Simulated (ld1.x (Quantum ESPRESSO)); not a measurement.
## LDA (PZ) PAW dataset for chromium, fully relativistic all-electron reference.

* Element: chromium (Cr)
* Generator: ld1.x (Quantum ESPRESSO) 7.5
* Type: PAW
* Functional: LDA (PZ)
* Relativity: fully relativistic
* Frozen core: [Ne] 3s2
* Valence charge: 12
* Reference configuration: 3p6 3d5 4s1 4p0
* Partial waves: 4s (bound): rcut 2.55, rcutus 3.20 bohr; 4s channel at 1.85 Ry: rcut 2.55, rcutus 3.20 bohr; 3p (bound): rcut 1.35, rcutus 1.55 bohr; 4p (bound, empty): rcut 1.35, rcutus 1.55 bohr; 3d (bound): rcut 1.50, rcutus 2.05 bohr; 3d channel at 1.05 Ry: rcut 1.50, rcutus 2.05 bohr; 4f channel at 0.3 Ry: rcut 2.20, rcutus 3.05 bohr; 4f channel at 2.4 Ry: rcut 2.20, rcutus 3.05 bohr
* Local potential: all-electron potential smoothed inside 3.20 bohr (lloc = -1)
* Core correction: Bessel-smoothed model core inside 1.15 bohr
* Augmentation charge: PSQ, inside the norm-conserving radii

Open shells are filled in proportion to 2j + 1 (rel_dist='average').

Results:

| Item | Value |
| --- | --- |
| Configuration tests | 7 of 7 tests not solved or not reliable; not counted: 3p6 3d4 4s1 4p1 (solver errors, printed error -1304 eV); 3p6 3d4 4s0 4p0 (solver errors, printed error -1131 eV); 3p6 3d5 4s0.5 4p0 (pseudo-atom not self-consistent, printed error -1088 eV); 4 more |
| Density cutoff estimated by the generator | 287 Ry |

The ghost test of this file was not conclusive.

Generation and tests took about 7.7 s on one core of a shared server CPU.
